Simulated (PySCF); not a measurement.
Cost against size for one kind of job: GIAO PBE0/pcSseg-1 NMR shielding, non-relativistic, gas phase (PySCF); work: shieldings, ring-centre shieldings, charges and field gradients. Hardware: Arm Neoverse N1, one thread, no GPU, shared host. Other jobs ran on the host; a repeat could differ by tens of per cent or more. Peak memory is the resident size of the whole Python process, interpreter and libraries included.

```tsv
species (SMILES)	atoms	electrons	basis functions	SCF cycles	wall time	peak memory
[CH3][Al@H-]1[CH]=CCC#[N+]1	15	58	166	14	?	?
CSc1ccn([SiH3])c1	17	76	195	14	?	?
[SiH3]O/C=C/c1ccncc1	19	80	222	14	?	?
B1CBC(C2CC2)=CCO1	22	72	230	16	94 s	1.1 GiB
BC1=CO[C@@H]2CC[C@H]1[C@@H]2B	22	72	230	14	94 s	1.1 GiB
```

Task: Estimate the withheld figures.

Result: `[CH3][Al@H-]1[CH]=CCC#[N+]1`: 39 s, 0.75 GiB; `CSc1ccn([SiH3])c1`: 63 s, 0.85 GiB; `[SiH3]O/C=C/c1ccncc1`: 80 s, 0.98 GiB.
